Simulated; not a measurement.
Born–Oppenheimer molecular dynamics of C3H7AlS (12 atoms, charge 0, multiplicity 1). It starts from a relaxed structure.

Theory: RKS PBE-D4/STO-3G.

```yaml
ensemble: NVT, Langevin thermostat
time_step: 0.5 fs
steps_asked: 500
set_temperature: 400 K
friction: 0.001 /fs
seed: 959777
```

First frame:

```xyz
12
Properties=species:S:1:pos:R:3
C -0.297 1.249 1.423
C -0.616 0.331 0.486
C 0.232 -0.022 -0.735
Al 1.029 -1.704 -0.182
S -0.775 -0.176 -2.265
H 0.622 1.853 1.354
H -0.938 1.434 2.299
H -1.558 -0.242 0.599
H 1.013 0.758 -0.854
H 0.191 -2.959 -0.226
H 2.440 -1.683 0.360
H -1.266 1.106 -2.225
```

(1) What does the run give?

(2) What happens to the structure?

(3) How do temperature and energy run in time?

Answers

(1) All steps were run.

```
steps done                                               : 500
time covered                                             : 250 fs
mean temperature over the second half                    : 205 K
spread of the potential energy over the second half      : 3.9 meV per atom
mean potential energy of the second half above the start : 21.4 meV per atom
```

The mean temperature of the second half is 49 % below the set value. A run of 0.25 ps of so small a system gives no equilibrium averages. Limits of this set-up: minimal basis.

(2) The same pairs are bonded in the first frame and the last. Pairs count as bonded within 1.25 times the sum of covalent radii (0.12 Å more for H–H). Another seed would give other details.

(3) 
```csv
time (fs),T (K),potential energy less start (eV)
0.0,367,0.000
20.5,206,0.268
41.0,226,0.242
61.5,177,0.327
82.0,222,0.267
102.5,115,0.423
123.0,241,0.236
143.5,212,0.243
164.0,242,0.179
184.5,215,0.233
205.0,209,0.241
225.5,166,0.334
246.0,234,0.266
```

The run took 13 min on 1 thread of Arm Neoverse V2 (shared host), peak memory 0.08 GiB.
